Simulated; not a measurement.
Relaxation of ZnBr2 (start shape: linear; pre-relaxed with B3LYP (VWN5)/def2-TZVP). Method: frozen-core MP2/def2-TZVP, restricted.

Input:
```yaml
crystal:
  periodic: [false, false, false]
  atoms:
    - { symbol: Zn, position_ang: [0.0, 0.0, 0.0] }
    - { symbol: Br, position_ang: [0.0, 0.0, 2.24432] }
    - { symbol: Br, position_ang: [0.0, 0.0, -2.24432] }
basis:
  gaussian: { orbitals: def2-TZVP }
correlation:
  method: mp2
scf:
  omitted_lower_state_checks: [cluster_reference, increment]
magnetization:
  spin_polarized: false
relax:
  f_tol: 0.004
  max_steps: 150
  escape_saddle: false
```

Output:

```
[...]
these checks for a lower state are left out or cut short: cluster_reference, increment
integrals: 0.15 GiB planned
1124 factors; integrals over basis functions are off by at most 2.3e-4 eV
mean field: 0.95 GiB planned
mean field evaluation 1: about -188376.8960 eV, gradient 1.8e1 eV
mean field evaluation 2: about -188377.1100 eV, gradient 1.9e1 eV
mean field evaluation 4: about -188378.2373 eV, gradient 3.3e0 eV
mean field evaluation 8: about -188378.2651 eV, gradient 1.5e-1 eV
mean field -188378.26518263 eV, -6922.7735580876 hartree, gradient 4.5e-6 eV, S^2 0.000000; 0 other end points of the search recorded, 0 dependent functions left out
23 core orbitals not correlated
reference -188378.26518263 eV, -6922.7735580876 hartree; 27, 27 occupied and 94, 94 virtual orbitals, 1124 factors
densities: 0.63 GiB planned
second order -32.63454048 eV of doubles, -0.00000000 eV of singles
the calculation of the forces begins
mean field evaluation 16: about -188377.9244 eV, gradient 1.8e0 eV
relax step   1: F+E_penalty+E_count = -188410.89972312 eV  Δ(F+E_penalty+E_count) = +0.000e0 eV  max|allowed force component| = 4.029e-1 eV/Å  Δτ_max = 0.0000 Å  (57 SCF iters, accepted)
these checks for a lower state are left out or cut short: starts, cluster_reference, orbital_swaps, neighbouring_geometries, increment
integrals: 0.15 GiB planned
1124 factors; integrals over basis functions are off by at most 2.4e-4 eV
mean field: 0.95 GiB planned
mean field -188378.23851034 eV, -6922.7725778989 hartree, gradient 1.4e-6 eV, S^2 0.000000; 0 other end points of the search recorded, 0 dependent functions left out
23 core orbitals not correlated
reference -188378.23851034 eV, -6922.7725778989 hartree; 27, 27 occupied and 94, 94 virtual orbitals, 1124 factors
densities: 0.63 GiB planned
second order -32.67321481 eV of doubles, -0.00000000 eV of singles
the calculation of the forces begins
relax step   2: F+E_penalty+E_count = -188410.91172515 eV  Δ(F+E_penalty+E_count) = -1.200e-2 eV  max|allowed force component| = 6.180e-2 eV/Å  Δτ_max = 0.0255 Å  (60 SCF iters, accepted)
these checks for a lower state are left out or cut short: starts, cluster_reference, orbital_swaps, neighbouring_geometries, increment
integrals: 0.15 GiB planned
1124 factors; integrals over basis functions are off by at most 2.4e-4 eV
mean field: 0.95 GiB planned
mean field evaluation 32: about -188377.8753 eV, gradient 1.8e0 eV
mean field -188378.23171163 eV, -6922.7723280510 hartree, gradient 1.4e-6 eV, S^2 0.000000; 0 other end points of the search recorded, 0 dependent functions left out
23 core orbitals not correlated
reference -188378.23171163 eV, -6922.7723280510 hartree; 27, 27 occupied and 94, 94 virtual orbitals, 1124 factors
densities: 0.63 GiB planned
second order -32.68028252 eV of doubles, -0.00000000 eV of singles
the calculation of the forces begins
relax step   3: F+E_penalty+E_count = -188410.91199415 eV  Δ(F+E_penalty+E_count) = -2.690e-4 eV  max|allowed force component| = 1.837e-3 eV/Å  Δτ_max = 0.0045 Å  (59 SCF iters, accepted)
these checks for a lower state are left out or cut short: cluster_reference, increment
integrals: 0.15 GiB planned
1124 factors; integrals over basis functions are off by at most 2.4e-4 eV
mean field: 0.95 GiB planned
mean field evaluation 64: about -188378.2316 eV, gradient 1.4e-1 eV
mean field -188378.23171163 eV, -6922.7723280510 hartree, gradient 1.4e-6 eV, S^2 0.000000; 1 other end points of the search recorded, 0 dependent functions left out
23 core orbitals not correlated
reference -188378.23171163 eV, -6922.7723280510 hartree; 27, 27 occupied and 94, 94 virtual orbitals, 1124 factors
densities: 0.63 GiB planned
second order -32.68028252 eV of doubles, -0.00000000 eV of singles
the calculation of the forces begins
Total energy: -188410.91199415 eV, -6923.9733062820 hartree
Atom 0 at    -0.000000     0.000000     0.000000 Å, force    -0.000000    -0.000000    -0.000000 eV/Å
Atom 1 at     0.000000    -0.000000     2.214356 Å, force     0.000000     0.000000     0.001837 eV/Å
Atom 2 at     0.000000    -0.000000    -2.214356 Å, force     0.000000     0.000000    -0.001837 eV/Å
Dipole moment:     0.000000    -0.000000     0.000000 e Å
Checks for a lower state left out: cluster_reference, increment
```

Vibrations at the relaxed geometry, end of the output:

```
mean field: 0.95 GiB planned
mean field -188378.22966691 eV, -6922.7722529089 hartree, gradient 1.4e-6 eV, S^2 0.000000; 0 other end points of the search recorded, 0 dependent functions left out
23 core orbitals not correlated
reference -188378.22966691 eV, -6922.7722529089 hartree; 27, 27 occupied and 94, 94 virtual orbitals, 1124 factors
densities: 0.63 GiB planned
second order -32.68227793 eV of doubles, -0.00000000 eV of singles
the calculation of the forces begins
Total energy: -188410.91199413 eV, -6923.9733062812 hartree
Atom 0 at     0.000000     0.000000     0.000000 Å, force    -0.000000     0.000000     0.000000 eV/Å
Atom 1 at     0.000000     0.000000     2.214356 Å, force    -0.000000    -0.000000     0.001837 eV/Å
Atom 2 at     0.000000     0.000000    -2.214356 Å, force     0.000000    -0.000000    -0.001837 eV/Å
Dipole moment:    -0.000000     0.000000     0.000000 e Å
Vibrations: 81.37 81.37 221.17 407.04 cm⁻¹, zero-point energy 0.049033 eV
Checks for a lower state left out: cluster_reference, increment
```

Outcome: the intended bonds are there, in a shape that is linear; minimum. Frozen core orbitals: 23, fewer than the noble-gas cores hold. Bonds are judged by distance (1.2 times the sum of covalent radii, 1.32 for bridging hydrogen, 1.5 where pieces are held stiffly; atoms across a flat four-ring of two O, N, S or halogen bridges, and doubly bridged s-block atoms, are not joined).
